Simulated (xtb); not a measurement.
xtb input (GFN2-xTB):

```bash
xtb mol.xyz --gfn 2 --ohess tight --chrg -1 --uhf 0
```
mol.xyz:
```
17

C      2.54916848    -0.42333980    -0.49669028
C      1.70041336    -0.37076749     0.73221803
C      0.43117171    -0.06670349     0.82387751
C     -0.54141206     0.13543754    -0.30406675
C     -1.19159120     1.53413280    -0.20479298
C     -1.67548424    -0.97929509    -0.27465509
H      3.34977778     0.29188270    -0.50530685
H      2.99300969    -1.41978376    -0.58517801
H      2.29167642    -0.42013015     1.64256963
H     -0.00286241    -0.00529569     1.85383743
H     -0.07525208     0.05387373    -1.32339928
H     -1.90879112     1.70240588    -1.05884972
H     -1.74418859     1.65408388     0.77728193
H     -0.44408507     2.30907069    -0.26812488
H     -2.35219254    -0.82220989    -1.03572350
H     -1.19516829    -1.99033216    -0.34175564
H     -2.24050545    -0.91578595     0.69707562
```

Output:

```
           -------------------------------------------------
          |                Calculation Setup                |
           -------------------------------------------------

           -------------------------------------------------
          |                 G F N 2 - x T B                 |
           -------------------------------------------------

        Reference                      10.1021/acs.jctc.8b01176
      * Hamiltonian:
        H0-scaling (s, p, d)           1.850000    2.230000    2.230000
        zeta-weighting                 0.500000
      * Dispersion:
        s8                             2.700000
        a1                             0.520000
        a2                             5.000000
        s9                             5.000000
      * Repulsion:
        kExp                           1.500000    1.000000
        rExp                           1.000000
      * Coulomb:
        alpha                          2.000000
        third order                    shell-resolved
        anisotropic                    true
        a3                             3.000000
        a5                             4.000000
        cn-shift                       1.200000
        cn-exp                         4.000000
        max-rad                        5.000000

          ...................................................
          :                      SETUP                      :
          :.................................................:
          :  # basis functions                  35          :
          :  # atomic orbitals                  35          :
          :  # shells                           23          :
          :  # electrons                        36          :
          :  max. iterations                   250          :
          :  Hamiltonian                  GFN2-xTB          :
          :  restarted?                      false          :
          :  GBSA solvation                  false          :
          :  PC potential                    false          :
          :  electronic temp.          300.0000000     K    :
          :  accuracy                    1.0000000          :
          :  -> integral cutoff          0.2500000E+02      :
          :  -> integral neglect         0.1000000E-07      :
          :  -> SCF convergence          0.1000000E-05 Eh   :
          :  -> wf. convergence          0.1000000E-03 e    :
          :  Broyden damping             0.4000000          :
          :  net charge                         -1          :
          :  unpaired electrons                  0          :
          ...................................................

 iter      E             dE          RMSdq      gap      omega  full diag
   1    -18.6413522 -0.186414E+02  0.387E+00    3.95       0.0  T
   2    -18.7664622 -0.125110E+00  0.234E+00    0.93       1.0  T
   3    -18.7688856 -0.242334E-02  0.132E+00    0.87       1.0  T
   4    -18.7655452  0.334041E-02  0.886E-01    0.74       1.0  T
   5    -18.7719468 -0.640162E-02  0.106E-01    0.77       1.0  T
   6    -18.7719515 -0.465264E-05  0.396E-02    0.75       1.0  T
[...]
 projected vibrational frequencies (cm⁻¹)
eigval :       -0.00    -0.00    -0.00    -0.00     0.00     0.00
eigval :      -10.09   165.13   192.90   205.34   238.64   303.96
eigval :      338.02   401.77   429.71   474.47   581.08   608.10
eigval :      855.07   915.70   929.08   941.73   951.95  1015.95
eigval :     1085.80  1093.57  1142.81  1206.20  1273.83  1304.06
eigval :     1326.25  1376.94  1390.58  1406.93  1491.80  1508.11
eigval :     1512.85  1515.52  1522.21  1678.23  2858.39  2914.02
eigval :     2923.87  2934.68  2939.12  2980.61  2982.10  2991.25
eigval :     3012.84  3014.62  3019.81
 reduced masses (amu)
   1:  9.04   2:  9.31   3: 10.24   4:  9.87   5: 10.32   6: 10.09   7:  9.24   8:  7.03
   9:  6.90  10:  1.35  11:  3.63  12:  3.79  13:  7.48  14:  9.76  15:  7.97  16:  1.90
  17:  8.28  18:  3.90  19:  7.57  20:  3.85  21:  7.00  22:  4.39  23:  2.52  24:  4.63
  25:  7.87  26:  5.79  27:  6.69  28:  6.12  29:  4.55  30:  3.33  31:  2.73  32:  2.97
  33:  3.17  34:  4.80  35:  4.67  36:  1.61  37:  1.65  38:  1.63  39:  1.62  40: 11.21
  41:  1.73  42:  1.74  43:  1.73  44:  1.73  45:  1.78  46:  1.76  47:  1.93  48:  1.75
  49:  1.60  50:  1.60  51:  1.63
 IR intensities (km·mol⁻¹)
   1:  0.59   2:  3.19   3:  9.43   4:  7.21   5: 14.74   6:  9.25   7:  0.21   8:  8.92
   9:  4.53  10:  0.17  11:  0.48  12: 24.83  13:  1.31  14:  9.91  15:  1.11  16: 21.74
  17:  2.92  18:  1.61  19:  7.44  20:  0.28  21:  1.44  22:  3.56  23:  1.70  24:  0.61
  25: 28.98  26: 10.69  27: 50.30  28:  5.04  29: 34.59  30: 17.31  31: 16.42  32:  1.59
  33:  4.97  34: 14.64  35: 52.51  36:  0.49  37:  0.58  38:  6.38  39:  3.04  40:503.74
  41:215.69  42: 23.56  43:242.34  44: 65.08  45:256.75  46:  1.87  47:369.35  48:177.57
  49:152.52  50: 90.86  51: 49.60
 Raman intensities (Ä⁴*amu⁻¹)
   1:  0.00   2:  0.00   3:  0.00   4:  0.00   5:  0.00   6:  0.00   7:  0.00   8:  0.00
   9:  0.00  10:  0.00  11:  0.00  12:  0.00  13:  0.00  14:  0.00  15:  0.00  16:  0.00
  17:  0.00  18:  0.00  19:  0.00  20:  0.00  21:  0.00  22:  0.00  23:  0.00  24:  0.00
  25:  0.00  26:  0.00  27:  0.00  28:  0.00  29:  0.00  30:  0.00  31:  0.00  32:  0.00
  33:  0.00  34:  0.00  35:  0.00  36:  0.00  37:  0.00  38:  0.00  39:  0.00  40:  0.00
  41:  0.00  42:  0.00  43:  0.00  44:  0.00  45:  0.00  46:  0.00  47:  0.00  48:  0.00
  49:  0.00  50:  0.00  51:  0.00
 output can be read by thermo (or use thermo option).
 writing <g98.out> molden fake output.
 recommended (thermochemical) frequency scaling factor: 1.0
           -------------------------------------------------
          |             Thermodynamic Functions             |
           -------------------------------------------------

c1  symmetry found (for desy threshold:  0.10E+00) used in thermo
 inverting freq            1   10.094714565621755

          ...................................................
          :                      SETUP                      :
          :.................................................:
          :  # frequencies                          45      :
          :  # imaginary freq.                       0      :
          :  linear?                             false      :
          :  only rotor calc.                    false      :
          :  symmetry                               c1      :
          :  rotational number                       1      :
          :  scaling factor                  1.0000000      :
          :  rotor cutoff                   50.0000000 cm⁻¹ :
          :  imag. cutoff                  -20.0000000 cm⁻¹ :
          :.................................................:

    mode    ω/cm⁻¹     T·S(HO)/kcal·mol⁻¹    T·S(FR)/kcal·mol⁻¹   T·S(vib)
   ------------------------------------------------------------------------
       1     10.09    -2.38291 (  0.17%)    -1.52811 ( 99.83%)    -1.52953
       2    165.13    -0.74245 ( 99.17%)    -0.70248 (  0.83%)    -0.74211
       3    192.90    -0.65587 ( 99.55%)    -0.65645 (  0.45%)    -0.65587
Note: The following floating-point exceptions are signalling: IEEE_UNDERFLOW_FLAG IEEE_DENORMAL
normal termination of xtb
       4    205.34    -0.62155 ( 99.65%)    -0.63794 (  0.35%)    -0.62160
       5    238.64    -0.54055 ( 99.81%)    -0.59345 (  0.19%)    -0.54065
   ------------------------------------------------------------------------

   temp. (K)  partition function   enthalpy   heat capacity  entropy
                                   cal/mol     cal/K/mol   cal/K/mol   J/K/mol
 298.15  VIB   438.                 3498.482     22.801     20.960
         ROT  0.183E+06              888.752      2.981     27.060
         INT  0.801E+08             4387.234     25.782     48.019
         TR   0.734E+27             1481.254      4.968     39.150
         TOT                        5868.4881    30.7497    87.1694   364.7169

       T/K    H(0)-H(T)+PV         H(T)/Eh          T*S/Eh         G(T)/Eh
   ------------------------------------------------------------------------
    298.15    0.935203E-02    0.155077E+00    0.414170E-01    0.113660E+00
   ------------------------------------------------------------------------

         :::::::::::::::::::::::::::::::::::::::::::::::::::::
         ::                  THERMODYNAMIC                  ::
         :::::::::::::::::::::::::::::::::::::::::::::::::::::
         :: total free energy         -18.439813133677 Eh   ::
         ::.................................................::
         :: total energy              -18.553472706022 Eh   ::
         :: zero point energy           0.145724554489 Eh   ::
         :: G(RRHO) w/o ZPVE           -0.032064982144 Eh   ::
         :: G(RRHO) contrib.            0.113659572346 Eh   ::
         :::::::::::::::::::::::::::::::::::::::::::::::::::::
imag cut-off (cm-1) :    5.00
 found            1  significant imaginary frequency
 writing imag mode distorted coords to xtbhess.xyz
 for further optimization.

optimized geometry written to: xtbopt.xyz

           -------------------------------------------------
          | TOTAL ENERGY              -18.553472706022 Eh   |
          | TOTAL ENTHALPY            -18.398396120439 Eh   |
          | TOTAL FREE ENERGY         -18.439813133677 Eh   |
          | GRADIENT NORM               0.000194534226 Eh/α |
          | HOMO-LUMO GAP               3.892518492898 eV   |
           -------------------------------------------------

------------------------------------------------------------------------
------------------------------------------------------------------------
 total:
 SCF:
 ANC optimizer:
 analytical hessian:
```
